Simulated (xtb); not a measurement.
xtb input (GFN1-xTB):

```bash
xtb mol.xyz --gfn 1 --sp --chrg 1 --uhf 0
```
mol.xyz:
```
3

Al     0.00000000     0.00000000     0.00000000
F      0.00000000     0.00000000     1.59180744
F     -0.00000000    -0.00000000    -1.59180744
```

End of the output:

```
         :::::::::::::::::::::::::::::::::::::::::::::::::::::
         ::                     SUMMARY                     ::
         :::::::::::::::::::::::::::::::::::::::::::::::::::::
         :: total energy             -11.095795990274 Eh    ::
         :: gradient norm              0.012523591216 Eh/a0 ::
         :: HOMO-LUMO gap              3.843601267232 eV    ::
         ::.................................................::
         :: SCC energy               -11.121595120953 Eh    ::
         :: -> electrostatic           0.172033560016 Eh    ::
         :: repulsion energy           0.026124231322 Eh    ::
         :: dispersion energy         -0.000325100643 Eh    ::
         :: halogen bond corr.         0.000000000000 Eh    ::
         :: add. restraining           0.000000000000 Eh    ::
         :: total charge               1.000000000000 e     ::
         :::::::::::::::::::::::::::::::::::::::::::::::::::::

           -------------------------------------------------
          |                Property Printout                |
           -------------------------------------------------

    * Orbital Energies and Occupations

         #    Occupation            Energy/Eh            Energy/eV
      -------------------------------------------------------------
         1        2.0000           -1.1846365             -32.2356
         2        2.0000           -1.1473654             -31.2214
         3        2.0000           -0.8927946             -24.2942
         4        2.0000           -0.8683423             -23.6288
         5        2.0000           -0.8683423             -23.6288
         6        2.0000           -0.8589747             -23.3739
         7        2.0000           -0.8589747             -23.3739
         8        2.0000           -0.8585489             -23.3623 (HOMO)
         9                         -0.7172991             -19.5187 (LUMO)
        10                         -0.4430974             -12.0573
        11                         -0.4430974             -12.0573
        12                         -0.4285685             -11.6619
        13                         -0.4285685             -11.6619
        14                         -0.3675181             -10.0007
        15                         -0.3675181             -10.0007
        16                         -0.2336391              -6.3576
        17                          0.2443527               6.6492
      -------------------------------------------------------------
Note: The following floating-point exceptions are signalling: IEEE_DENORMAL
normal termination of xtb
                  HL-Gap            0.1412497 Eh            3.8436 eV
             Fermi-level           -0.7879240 Eh          -21.4405 eV

  Mulliken/CM5 charges         n(s)   n(p)   n(d)
     1Al    1.14347  1.10763   0.762  0.742  0.353
     2F    -0.07174 -0.05381   1.772  5.300  0.000
     3F    -0.07174 -0.05381   1.772  5.300  0.000

Wiberg/Mayer (AO) data.
largest (>0.10) Wiberg bond orders for each atom

 ---------------------------------------------------------------------------
     #   Z sym  total        # sym  WBO       # sym  WBO       # sym  WBO
 ---------------------------------------------------------------------------
     1  13 Al   2.869 --     2 F    1.434     3 F    1.434
     2   9 F    1.547 --     1 Al   1.434     3 F    0.113
     3   9 F    1.547 --     1 Al   1.434     2 F    0.113
 ---------------------------------------------------------------------------

Topologies differ in total number of bonds
Writing topology from bond orders to xtbtopo.mol

 dipole moment from electron density (au)
     X       Y       Z
   0.0000  -0.0000   0.0000  total (Debye):    0.000

           -------------------------------------------------
          | TOTAL ENERGY              -11.095795990274 Eh   |
          | GRADIENT NORM               0.012523591216 Eh/α |
          | HOMO-LUMO GAP               3.843601267232 eV   |
           -------------------------------------------------

------------------------------------------------------------------------
------------------------------------------------------------------------
 total:
 SCF:
```
